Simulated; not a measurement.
Program: an electronic-structure code. Geometries: PBE0-D4/def2-TZVP. ΔE: electronic, gas phase. CBS: MP2 limit from def2 TZ/QZ plus the TZ coupled-cluster correction, frozen cores. Functionals use def2-TZVPP. For Se outer-core shells are correlated without core-valence functions, which leaves a few kJ/mol of doubt a bond. Scalar relativity is left out up to krypton. One conformer a species, not always the lowest.

Consider the substitution at a C–Se bond: `C[Se][SiH2]S` + `N=C(O)F` → `C/N=C(/O)F` + `S[SiH2][SeH]`.

(1) Is it downhill or uphill in electronic energy at CCSD(T)/CBS, and by how much? (An estimate is asked.)

(2) What do these levels give: r2SCAN-D4, ωB97X-V, B2PLYP, r2SCAN, PBE0, CCSD/def2-TZVPP, CCSD(T)/def2-TZVPP, HF/def2-QZVPP, MP2/def2-QZVPP, SCS-MP2/def2-QZVPP, MP2/CBS(def2), CCSD/CBS(def2)? (Best estimate.)

Largest T1 diagnostic among the species: 0.013.

Answers

(1) The program gave: Uphill: ΔE = +0.32 eV.

(2) The calculation gave: r2SCAN-D4 0.31, ωB97X-V 0.28, B2PLYP 0.29, r2SCAN 0.30, PBE0 0.28, CCSD/def2-TZVPP 0.30, CCSD(T)/def2-TZVPP 0.32, HF/def2-QZVPP 0.23, MP2/def2-QZVPP 0.36, SCS-MP2/def2-QZVPP 0.33, MP2/CBS(def2) 0.37, CCSD/CBS(def2) 0.30 eV.

The D4 term adds +0.05 eV with B3LYP and +0.03 eV with PBE0; it sums over pairs of atoms, weighted by their polarisabilities, and B3LYP, whose exchange is more repulsive, gets the larger term. In def2-TZVPP, CCSD(T) changes the Hartree–Fock value by +0.09 eV (the triples alone add +0.02 eV) and MP2 changes it by +0.13 eV.

B3LYP here is the variant with VWN-RPA as its local correlation; programs differ in this.

Wall-clock times of runs on species here (6 to 10 atoms): PBE0-D4/def2-TZVPP single point (4 runs), 1.2 to 4.3 s each; wB97X-V/def2-TZVPP single point (4 runs), 3.7 to 11 s each; PBE0-D4/def2-TZVP relaxation (4 runs), 15 to 47 s each; PBE0-D4/def2-TZVP vibrational analysis (3 runs), 36 s to 1.9 min each. They ran on 2 to 4 threads of Arm Neoverse V1 or Arm Neoverse V2 (where recorded). Some hosts were shared, so the times are rough. The program was a development build.
